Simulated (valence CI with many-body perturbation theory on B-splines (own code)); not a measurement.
Results of a calculation; reference values are marked as such.
Db89+: magnetic and hyperfine properties of the levels

Level of theory: relativistic CI+MBPT: six valence electrons over a frozen Dirac-Fock core [Ne], radial functions for each j: 9 s, 9 p, 8 d, 6 f, 3 g, 1 h, with the one-electron correlation potential Σ1 (screened to all orders), the two-electron term Σ2, the three-electron term Σ3, Breit, model QED; selected single and double excitations, second order for the rest, scaled by the run's own slope (own B-spline code, finite nucleus).

No measured spectrum was set against this ion. As an estimate, large intervals hold to a few tenths of a per cent, small ones and those within an open d or f shell to about a per cent. Among the levels kept, up to 1500 cm⁻¹ of a level comes from second order outside the variational space, and about a tenth of that is noise between levels of different J, which matters for small intervals.

A/g_I is the dipole constant over the nuclear g factor μ/I (μ in nuclear magnetons, uniformly magnetised nucleus), B/Q the quadrupole constant per barn. Both hold the static response of the core; the bare values leave it out. Large factors of s and p1/2 electrons are usually good to 5 to 10 %; those of open d and f shells near neutrality can be off by tens of per cent, and small factors of p3/2, d and f electrons come from cancelling terms and can be off by a factor of two or in sign, in half-filled shells by more. B is blank for J = 1/2, where it vanishes, and for nearly pure S terms. Energies count from the lowest level. Levels with J = 0 are left out.

Levels are named by their leading jj configuration (3d3/2^4 stands for four electrons in 3d with j = 3/2), which in mixed levels can hold well under half, so a name can repeat and another be missing. Letters in brackets count levels of one name in rising energy.

```
                             Level  E (× 10³ cm⁻¹)      g  A/g_I (MHz)  A/g_I bare  B/Q (MHz/b)  B/Q bare
        (3s^2 3p1/2^2 3p3/2^2) J=2            0.00  1.307       729000      722000        43300     42800
    (3s^2 3p1/2^2 3p3/2 3d3/2) J=2          3002.4  1.032       561000      566000        -7980     -7640
    (3s^2 3p1/2^2 3p3/2 3d3/2) J=3          3113.2  1.046       559000      565000      1900000   1890000
    (3s^2 3p1/2^2 3p3/2 3d3/2) J=1          3120.3  1.053       554000      560000      -765000   -761000
        (3s^2 3p1/2^2 3d3/2^2) J=2          6137.4  0.759       395000      412000         3200      3430
    (3s^2 3p1/2^2 3p3/2 3d5/2) J=4          6280.1  1.225       363000      365000      1890000   1870000
    (3s^2 3p1/2^2 3p3/2 3d5/2) J=2          6401.2  1.195       196000      203000     -1070000  -1060000
    (3s^2 3p1/2^2 3p3/2 3d5/2) J=3          6612.7  1.204       317000      320000      -195000   -190000
    (3s^2 3p1/2^2 3p3/2 3d5/2) J=1          6767.5  1.061      -291000     -272000       239000    239000
    (3s^2 3p1/2^2 3d3/2 3d5/2) J=3          9493.4  1.056       218000      228000        73000     72700
    (3s^2 3p1/2^2 3d3/2 3d5/2) J=2          9629.5  1.144       167000      176000      -145000   -149000
    (3s^2 3p1/2^2 3d3/2 3d5/2) J=4          9670.9  1.028       239000      250000       549000    558000
    (3s^2 3p1/2^2 3d3/2 3d5/2) J=1          9710.6  1.480       -40400      -39600       104000    105000
        (3s^2 3p1/2^2 3d5/2^2) J=4           12951  1.168       147000      155000       226000    228000
        (3s^2 3p1/2^2 3d5/2^2) J=2           13081  1.179       146000      154000      -153000   -155000
          (3s^2 3p1/2 3p3/2^3) J=1           16569  1.476     -3160000    -3120000      -821000   -813000
          (3s^2 3p1/2 3p3/2^3) J=2           16672  1.132      4650000     4580000     -1690000  -1670000
          (3s 3p1/2^2 3p3/2^3) J=2           19206  1.411      9310000     9160000     -1460000  -1450000
(3s^2 3p1/2 3p3/2^2 3d3/2) J=1 [a]           19334  1.141     -4220000    -4140000      -460000   -458000
(3s^2 3p1/2 3p3/2^2 3d3/2) J=2 [a]           19432  1.036      2070000     2050000      -782000   -775000
(3s^2 3p1/2 3p3/2^2 3d3/2) J=3 [a]           19517  1.034      2110000     2100000       102000    105000
(3s^2 3p1/2 3p3/2^2 3d3/2) J=1 [b]           19541  1.080      1700000     1680000      -446000   -443000
    (3s^2 3p1/2 3p3/2^2 3d3/2) J=4           19586  1.020      2560000     2540000       305000    312000
(3s^2 3p1/2 3p3/2^2 3d3/2) J=2 [b]           19789  0.768      4200000     4160000       997000    996000
(3s^2 3p1/2 3p3/2^2 3d3/2) J=3 [b]           19982  1.139      -268000     -252000       145000    147000
(3s^2 3p1/2 3p3/2^2 3d3/2) J=2 [c]           20126  1.241      2130000     2100000      -270000   -272000
(3s^2 3p1/2 3p3/2^2 3d3/2) J=1 [c]           20215  1.220      -955000     -930000       992000    984000
(3s^2 3p1/2 3p3/2^2 3d3/2) J=1 [d]           20407  1.065     -4000000    -3920000      -789000   -779000
(3s 3p1/2^2 3p3/2^2 3d3/2) J=2 [a]           22027  1.363      7670000     7550000      -506000   -507000
(3s 3p1/2^2 3p3/2^2 3d3/2) J=1 [a]           22072  1.661      6480000     6370000      -353000   -349000
    (3s 3p1/2^2 3p3/2^2 3d3/2) J=3           22153  1.260      6100000     6010000        14300     11100
    (3s 3p1/2^2 3p3/2^2 3d3/2) J=4           22197  1.179      5400000     5320000       473000    476000
(3s 3p1/2^2 3p3/2^2 3d3/2) J=1 [b]           22355  1.040      3700000     3650000         2370      -108
    (3s^2 3p1/2 3p3/2 3d3/2^2) J=2           22386  0.841      1280000     1280000     -1040000  -1030000
    (3s^2 3p1/2 3p3/2 3d3/2^2) J=1           22488  0.418      -582000     -541000       365000    364000
```

The calculation behind this took 5.5 min (wall time) on one thread of Intel Xeon at 2.3 GHz. The host was shared with other jobs, which can slow a run.
